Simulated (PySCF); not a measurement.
H₆GeN₂O₂, singlet, at a GFN2-xTB geometry; PBE/6-31G, IEF-PCM(dichloromethane) in PySCF.

PySCF was given this input:
```python
from pyscf import gto, scf, dft, solvent

mol = gto.Mole()
mol.atom = '''
    N    -1.250592    1.300594   -0.016376
    Ge    0.002518    0.014186    0.001727
    N     1.615916    0.757225    0.266866
    O    -0.094194   -1.179605    1.286478
    O    -0.258625   -0.807771   -1.528394
    H    -1.447977    1.756448    0.860924
    H    -2.111575    1.087261   -0.495554
    H     1.992337    1.309849   -0.487676
    H     2.332847    0.159131    0.647272
    H    -0.884660   -1.714381    1.309828
    H     0.303717   -1.557986   -1.708160
'''
mol.basis = '6-31g'
mol.charge = 0
mol.spin = 0
mol.verbose = 4
mol.build()

mf = dft.RKS(mol)
mf.xc = 'pbe'
mf = mf.PCM()
mf.with_solvent.method = 'IEF-PCM'
mf.with_solvent.eps = 8.93
mf.with_solvent.vdw_scale = 1.0
mf.kernel()
```

Question: Write the output that PySCF gives for this input, abridged.

Answer: 
```
PySCF version 2.14.0

[INPUT] verbose = 4
[INPUT] num. atoms = 11
[INPUT] num. electrons = 68
[INPUT] charge = 0
[INPUT] spin (= nelec alpha-beta = 2S) = 0
[INPUT] symmetry False subgroup None
[INPUT] Mole.unit = angstrom
[INPUT] Symbol           X                Y                Z      unit          X                Y                Z       unit  Magmom
[...]
nuclear repulsion = 437.808268628146
number of shells = 43
number of NR pGTOs = 202
number of NR cGTOs = 75
basis = 6-31g
ecp = {}

******** <class 'pyscf.solvent._attach_solvent.PCMRKS'> ********
method = PCMRKS
initial guess = minao
damping factor = 0
level_shift factor = 0
DIIS = <class 'pyscf.scf.diis.CDIIS'>
diis_start_cycle = 1
diis_space = 8
diis_damp = 0
SCF conv_tol = 1e-09
SCF conv_tol_grad = None
SCF max_cycles = 50
direct_scf = True
direct_scf_tol = 1e-13
XC library pyscf.dft.libxc version 7.1.2
    S. Lehtola, C. Steigemann, M. J. T. Oliveira, and M. A. L. Marques,  SoftwareX 7, 1–5 (2018)
XC functionals = pbe
    J. P. Perdew, K. Burke, and M. Ernzerhof,  Phys. Rev. Lett. 77, 3865 (1996)
    J. P. Perdew, K. Burke, and M. Ernzerhof,  Phys. Rev. Lett. 78, 1396 (1997)
    J. P. Perdew, K. Burke, and M. Ernzerhof,  Phys. Rev. Lett. 77, 3865 (1996)
    J. P. Perdew, K. Burke, and M. Ernzerhof,  Phys. Rev. Lett. 78, 1396 (1997)
radial grids:
    Treutler-Ahlrichs [JCP 102, 346 (1995); DOI:10.1063/1.469408] (M4) radial grids

becke partition: Becke, JCP 88, 2547 (1988); DOI:10.1063/1.454033
pruning grids: <function nwchem_prune>
grids dens level: 3
symmetrized grids: False
atomic radii adjust function: <function treutler_atomic_radii_adjust>
small_rho_cutoff = 0
******** <class 'pyscf.solvent.pcm.PCM'> (In testing) ********

WARN: PCM is an experimental feature. It is still in testing.
Features and APIs may be changed in the future.

lebedev_order = 29 (302 grids per sphere)
eps = 8.93
frozen = False
Set gradient conv threshold to 3.16228e-05
Initial guess from minao.
tot grids = 135456
PCM E_diel = -0.00235126515744087
Solvent Energy = -0.00235126515744087
init E= -2339.50044751072
[...]
PCM E_diel = -0.0648463591216533
Solvent Energy = -0.0648463591216533
cycle= 1 E= -2339.32673286751  delta_E= 0.174  |g|= 1.26  |ddm|= 3.25
[...]
PCM E_diel = -0.0270796047339491
Solvent Energy = -0.0270796047339491
cycle= 2 E= -2338.55284918321  delta_E= 0.774  |g|= 2.32  |ddm|= 3.03
[...]
PCM E_diel = -0.0457870729797324
Solvent Energy = -0.0457870729797324
cycle= 3 E= -2339.62682083499  delta_E= -1.07  |g|= 0.219  |ddm|= 2.18
[...]
PCM E_diel = -0.0461718351873271
Solvent Energy = -0.0461718351873271
cycle= 4 E= -2339.63477895271  delta_E= -0.00796  |g|= 0.112  |ddm|= 0.278
[...]
PCM E_diel = -0.0455567703926381
Solvent Energy = -0.0455567703926381
cycle= 5 E= -2339.63741902716  delta_E= -0.00264  |g|= 0.00873  |ddm|= 0.0824
[...]
PCM E_diel = -0.045494460216578
Solvent Energy = -0.045494460216578
cycle= 6 E= -2339.63742620283  delta_E= -7.18e-06  |g|= 0.00268  |ddm|= 0.00473
[...]
PCM E_diel = -0.0455034237745039
Solvent Energy = -0.0455034237745039
cycle= 7 E= -2339.6374272954  delta_E= -1.09e-06  |g|= 0.00027  |ddm|= 0.00238
[...]
PCM E_diel = -0.0455033285636313
Solvent Energy = -0.0455033285636313
cycle= 8 E= -2339.63742731219  delta_E= -1.68e-08  |g|= 5.55e-05  |ddm|= 0.000473
[...]
PCM E_diel = -0.04550435240422
Solvent Energy = -0.04550435240422
cycle= 9 E= -2339.63742731274  delta_E= -5.56e-10  |g|= 3.53e-05  |ddm|= 9.72e-05
[...]
PCM E_diel = -0.045504486374448
Solvent Energy = -0.045504486374448
cycle= 10 E= -2339.63742731297  delta_E= -2.3e-10  |g|= 6.7e-06  |ddm|= 3.34e-05
[...]
PCM E_diel = -0.0455044946618042
Solvent Energy = -0.0455044946618042
Extra cycle  E= -2339.63742731295  delta_E= 2.68e-11  |g|= 1.41e-05  |ddm|= 1.94e-05
converged SCF energy = -2339.63742731295
```
